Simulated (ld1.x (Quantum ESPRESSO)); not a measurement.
# plutonium (Pu) PAW: all-electron and pseudo phase curves

- Element: plutonium (Pu)
- Generator: ld1.x (Quantum ESPRESSO) 7.5
- Type: PAW
- Functional: PBE
- Relativity: fully relativistic
- Frozen core: [Xe] 4f14 5d10
- Valence charge: 16
- Reference configuration: 5f6 6s2 6p6 6d0 7s2 7p0
- Partial waves: 6s (bound): rcut 1.90, rcutus 2.15 bohr; 7s (bound): rcut 1.90, rcutus 2.15 bohr; 6p (bound): rcut 2.30, rcutus 2.70 bohr; 7p (bound, empty): rcut 2.30, rcutus 2.70 bohr; 6d (bound, empty): rcut 4.25, rcutus 5.38 bohr; 6d channel at 0.4 Ry: rcut 4.25, rcutus 5.38 bohr; 5f (bound): rcut 1.45, rcutus 1.85 bohr; 5f channel at 2.65 Ry: rcut 1.45, rcutus 1.85 bohr
- Local potential: all-electron potential smoothed inside 2.35 bohr (lloc = -1)
- Core correction: Bessel-smoothed model core inside 1.60 bohr
- Augmentation charge: BESSEL, radius 1.10 bohr

Open shells are filled in proportion to 2j + 1 (rel_dist='average').

The phase is arctan(r·u′/u) with u = r·R(r), unwrapped; energies in Ry, scanned from -6 to 5 Ry. A pole is an energy at which the radial function vanishes at the test radius. The pseudo phase is shifted by a multiple of π to meet the all-electron one at the reference energy, and phase errors are pseudo minus all-electron; the curves can meet again beyond the range given. Levels narrower than the energy grid can be missing from the lists of poles.

**Question.** For each channel, where are the poles, and over which energies does the pseudopotential scatter like the atom?

**Answer.**

| channel | radius (bohr) | reference energy (Ry) | poles, all-electron | poles, pseudo | unbroken range about the reference energy with phases within 0.05 rad | phase error 1 Ry above the reference energy (rad) |
| --- | --- | --- | --- | --- | --- | --- |
| s | 5.83 | -0.28 | -0.16, 1.35, 3.72 | -0.16, 1.38 | below 2.0 | +0.010 |
| p1/2 | 5.83 | -0.10 | 0.17, 1.78, 4.24 | 0.17, 1.75, 4.12 | below 0.8 | -0.065 |
| p3/2 | 5.83 | -0.06 | 0.34, 2.08, 4.66 | 0.34, 2.09, 4.77 | below 3.1 | +0.002 |
| d3/2 | 5.83 | -0.12 | -0.06, 1.07, 3.02 | -0.06, 0.98, 2.31, 4.90 | below 1.1 | -0.021 |
| d5/2 | 5.83 | -0.09 | -0.01, 1.12, 3.10 | -0.01, 1.01, 2.29, 4.91 | below 1.1 | -0.029 |
| f5/2 | 5.83 | -0.18 | -0.18, 0.93, 2.46, 4.67 | -0.18, 0.93, 2.46, 4.67 | the whole range | +0.000 |
| f7/2 | 5.83 | -0.11 | 0.94, 2.48, 4.71 | 0.94, 2.48, 4.71 | the whole range | +0.000 |

The ghost test of this file was not conclusive.

Phases in the p1/2 channel:

| E (Ry) | all-electron | pseudo |
| --- | --- | --- |
| -6.00 | 1.500 | 1.500 |
| -5.74 | 1.498 | 1.498 |
| -5.48 | 1.496 | 1.496 |
| -5.22 | 1.495 | 1.495 |
| -4.96 | 1.493 | 1.493 |
| -4.70 | 1.490 | 1.490 |
| -4.44 | 1.488 | 1.488 |
| -4.18 | 1.485 | 1.485 |
| -3.92 | 1.482 | 1.482 |
| -3.66 | 1.479 | 1.479 |
| -3.40 | 1.476 | 1.476 |
| -3.14 | 1.472 | 1.472 |
| -2.88 | 1.467 | 1.467 |
| -2.62 | 1.461 | 1.461 |
| -2.36 | 1.455 | 1.455 |
| -2.10 | 1.448 | 1.448 |
| -1.84 | 1.438 | 1.438 |
| -1.58 | 1.426 | 1.426 |
| -1.32 | 1.411 | 1.411 |
| -1.06 | 1.388 | 1.388 |
| -0.80 | 1.351 | 1.351 |
| -0.54 | 1.277 | 1.277 |
| -0.28 | 0.993 | 0.993 |
| -0.02 | -1.243 | -1.243 |
| 0.24 | -1.619 | -1.619 |
| 0.50 | -1.782 | -1.784 |
| 0.76 | -2.233 | -2.253 |
| 1.02 | -4.214 | -4.237 |
| 1.28 | -4.561 | -4.568 |
| 1.54 | -4.660 | -4.665 |
| 1.80 | -4.716 | -4.722 |
| 2.06 | -4.764 | -4.772 |
| 2.32 | -4.821 | -4.837 |
| 2.58 | -4.934 | -4.989 |
| 2.84 | -5.533 | -6.293 |
| 3.10 | -7.479 | -7.592 |
| 3.36 | -7.708 | -7.739 |
| 3.62 | -7.779 | -7.795 |
| 3.88 | -7.817 | -7.830 |
| 4.14 | -7.845 | -7.855 |
| 4.40 | -7.868 | -7.879 |
| 4.66 | -7.892 | -7.905 |
| 4.92 | -7.921 | -7.940 |

The run behind this took 4.1 s of wall time on one thread (processor not recorded).
